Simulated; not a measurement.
Cr7+, configuration [He] 2s2 2p5.75 3s2 3p5.25 (fractional occupations, a model configuration).

All-electron calculation, Dirac Kohn-Sham, PBE, spin-unpolarised, spherical densities, point nucleus; open shells are shared between the two j in proportion to 2j + 1. Program: a radial shooting solver on a logarithmic mesh with Libxc functionals.

Energy parts (eV):
| part | energy |
|---|---|
| total | -28029.801 |
| kinetic | 28372.845 |
| electron-nucleus | -64386.639 |
| Hartree | 9178.003 |
| exchange-correlation | -1194.010 |

Orbitals (lengths in bohr, moments of r in powers of bohr):
orbital     occ.  eigenvalue (eV)     <r^2>  <1/r>       <r^4>      <r>
1s1/2          2        -6042.875  0.005431  23.88  0.00007589  0.06355
2s1/2          2        -824.6034    0.1003  5.096     0.01754   0.2913
2p1/2    1.91667        -725.2533   0.08071  5.033     0.01326   0.2561
2p3/2    3.83333        -716.5041   0.08235  4.957     0.01375   0.2589
3s1/2          2        -205.6449    0.7774  1.723      0.9220   0.8254
3p1/2       1.75        -176.2630    0.8155  1.636       1.060   0.8395
3p3/2        3.5        -174.9127    0.8264  1.621       1.087   0.8452

The highest occupied level is 3p3/2 at -174.91 eV. The density falls to 0.001 e/bohr^3 at r = 2.10 bohr. Summed over all electrons, <r^2> = 6.556 bohr^2, which gives a Langevin (diamagnetic) susceptibility term of -5.19 x 10^-6 cm^3/mol.

Timing: the calculation behind this needed 0.06 s on one thread (processor not recorded).
